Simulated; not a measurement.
Nudged elastic band run: B$_{9}$H$_{2}$SN$_{9}$

input.yaml

```yaml
crystal:
  lattice:
    - [7.53, 0.0, 0.0]
    - [-3.765, 6.521171, 0.0]
    - [0.0, 0.0, 13.0]
  atoms:
    - { symbol: B, position: [-0.00651746, -0.01234399, 0.06507325] }
    - { symbol: "N", position: [0.2159342, 0.09887613, 0.06528483] }
    - { symbol: B, position: [-0.00648851, 0.32102372, 0.06516337] }
    - { symbol: "N", position: [0.21593711, 0.43222212, 0.0654587] }
    - { symbol: B, position: [-0.00637757, 0.65440232, 0.06533406] }
    - { symbol: "N", position: [0.21594524, 0.76556275, 0.06552514] }
    - { symbol: B, position: [0.32721621, -0.01224732, 0.06514143] }
    - { symbol: "N", position: [0.54925902, 0.09889339, 0.0652549] }
    - { symbol: B, position: [0.32738024, 0.32129794, 0.06478186] }
    - { symbol: "N", position: [0.54928012, 0.43223342, 0.06433344] }
    - { symbol: B, position: [0.32720483, 0.65461055, 0.06528029] }
    - { symbol: "N", position: [0.54926025, 0.76555238, 0.06530711] }
    - { symbol: B, position: [0.66035364, -0.01223471, 0.06533184] }
    - { symbol: "N", position: [0.88260073, 0.09889156, 0.06510658] }
    - { symbol: B, position: [0.66033559, 0.32114458, 0.06506906] }
    - { symbol: "N", position: [0.88259715, 0.43221596, 0.06530984] }
    - { symbol: B, position: [0.66033264, 0.65438063, 0.06507469] }
    - { symbol: "N", position: [0.88259748, 0.76556541, 0.06524939] }
    - { symbol: S, position: [0.2600109, 0.27687652, 0.34452634] }
    - { symbol: H, position: [0.2195086, 0.38855612, 0.27692704] }
    - { symbol: H, position: [0.2241351, 0.13465012, 0.27162114] }
basis:
  ecutwfc: 420.0
kpoints:
  mp_grid: { grid: [2, 2, 1] }
hamiltonian:
  xc: pbe
  dispersion: d3bj
scf:
  occupations: { method: gaussian, width: 0.05 }
  lower_state_search: "off"
neb:
  images: 5
  f_tol: 0.05
  initial_path: idpp
  max_iterations: 41
  final_atoms:
    - { symbol: B, position: [-0.00290804, -0.01100115, 0.06373164] }
    - { symbol: "N", position: [0.21685127, 0.09804293, 0.06770875] }
    - { symbol: B, position: [-0.00062992, 0.32440863, 0.07047592] }
    - { symbol: "N", position: [0.21758814, 0.43431702, 0.0785944] }
    - { symbol: B, position: [-0.00391235, 0.65612389, 0.05628033] }
    - { symbol: "N", position: [0.21863201, 0.76643236, 0.05938557] }
    - { symbol: B, position: [0.31915285, -0.01513727, 0.06837318] }
    - { symbol: "N", position: [0.55008016, 0.10199293, 0.09581825] }
    - { symbol: B, position: [0.33197616, 0.32093411, 0.10394063] }
    - { symbol: "N", position: [0.55441436, 0.43541609, 0.06658971] }
    - { symbol: B, position: [0.3276907, 0.65276948, 0.07060666] }
    - { symbol: "N", position: [0.55215659, 0.76754383, 0.07254919] }
    - { symbol: B, position: [0.66640379, -0.014474, 0.07952008] }
    - { symbol: "N", position: [0.88459736, 0.09992048, 0.0730372] }
    - { symbol: B, position: [0.6674442, 0.33292918, 0.06799684] }
    - { symbol: "N", position: [0.88582537, 0.43350234, 0.05906937] }
    - { symbol: B, position: [0.6633691, 0.65533945, 0.0634448] }
    - { symbol: "N", position: [0.88520596, 0.76718436, 0.05617507] }
    - { symbol: S, position: [0.3775093, 0.31166221, 0.25821701] }
    - { symbol: H, position: [0.53206568, 0.12009839, 0.17550223] }
    - { symbol: H, position: [0.18653397, 0.16375504, 0.28529093] }
  order_check: true
```

Run as:

```bash
$ dft run input.yaml --threads 1 --pin off --max-ram 3072MiB --backend cpu --events-out ev --progress --plain --runs-dir out
```

Output, in part (warnings, iteration lines):

```
NEB end point (image 0): max|allowed force component| = 3.985e-3 eV/Å (the criterion of neb.relax_end_points is 1.000e-2)
NEB end point (image 6): max|allowed force component| = 9.206e-3 eV/Å (the criterion of neb.relax_end_points is 1.000e-2)
NEB iter   1: max|band force component| = 3.444e0 eV/Å  barrier→ = 3.5169 eV  barrier← = 1.8396 eV  Δτ_max = 0.2000 Å  (51 SCF iters)
NEB iter   2: max|band force component| = 3.559e0 eV/Å  barrier→ = 2.4197 eV  barrier← = 0.7425 eV  Δτ_max = 0.2000 Å  (40 SCF iters)
NEB iter   3: max|band force component| = 3.446e0 eV/Å  barrier→ = 1.6772 eV  barrier← = 0.0000 eV  Δτ_max = 0.2000 Å  (39 SCF iters)
NEB iter   4: max|band force component| = 1.796e1 eV/Å  barrier→ = 2.5566 eV  barrier← = 0.8794 eV  Δτ_max = 0.0997 Å  (37 SCF iters)
NEB iter   5: max|band force component| = 5.194e0 eV/Å  barrier→ = 1.6772 eV  barrier← = 0.0000 eV  Δτ_max = 0.2000 Å  (34 SCF iters)
NEB iter   6: max|band force component| = 2.233e0 eV/Å  barrier→ = 1.6772 eV  barrier← = 0.0000 eV  Δτ_max = 0.1981 Å  (34 SCF iters)
NEB iter   7: max|band force component| = 5.106e-1 eV/Å  barrier→ = 1.6772 eV  barrier← = 0.0000 eV  Δτ_max = 0.1224 Å  (33 SCF iters)
NEB iter   8: max|band force component| = 1.537e0 eV/Å  barrier→ = 0.8870 eV  barrier← = -0.7903 eV  CI = image 5  Δτ_max = 0.1990 Å  (33 SCF iters)
[... lines left out ...]
NEB iter  17: max|band force component| = 3.009e-1 eV/Å  barrier→ = 1.7549 eV  barrier← = 0.0776 eV  CI = image 5  Δτ_max = 0.0513 Å  (31 SCF iters)
NEB iter  18: max|band force component| = 1.027e-1 eV/Å  barrier→ = 1.7447 eV  barrier← = 0.0674 eV  CI = image 5  Δτ_max = 0.0459 Å  (31 SCF iters)
NEB iter  19: max|band force component| = 6.184e-2 eV/Å  barrier→ = 1.7425 eV  barrier← = 0.0652 eV  CI = image 5  Δτ_max = 0.0402 Å  (30 SCF iters)
```

The forces met the threshold. Beside the main top the profile has a ripple of under 15 meV (maxima at images 1, 5), which may be a very shallow well or noise. Neighbouring images differ by up to 1.6 eV, so the band resolves the path poorly. By the program's own check the climbing image is of a kind that is not told: the force calls were inconclusive, a negative curvature could not be distinguished from the path's own, the only one lies far off the path, or fixed occupations may fill a level only in part (lowest curvatures found: -2.07 and 0.29 eV/Å²). Limits of this set-up: slab without dipole correction.

Final band (atoms are numbered from 1 in the order of the input):

| image | path coordinate (Å) | energy (eV) | S19–H20 (Å) | N8–H20 (Å) | B9–S19 (Å) |
| --- | --- | --- | --- | --- | --- |
| 0 | 0.00 | 0.00 | 1.35 | 4.89 | 3.66 |
| 1 | 1.21 | 0.00 | 1.35 | 4.45 | 3.68 |
| 2 | 2.41 | 0.00 | 1.35 | 3.65 | 3.66 |
| 3 | 3.62 | 0.01 | 1.35 | 3.20 | 3.70 |
| 4 | 4.82 | 0.10 | 1.36 | 2.30 | 3.25 |
| 5 | 6.02 | 1.74 | 1.94 | 1.20 | 2.21 |
| 6 | 6.75 | 1.68 | 2.50 | 1.06 | 2.04 |

Run time: 21 min on 1 thread of Arm Neoverse V1 (shared host), peak memory 1.1 GiB.
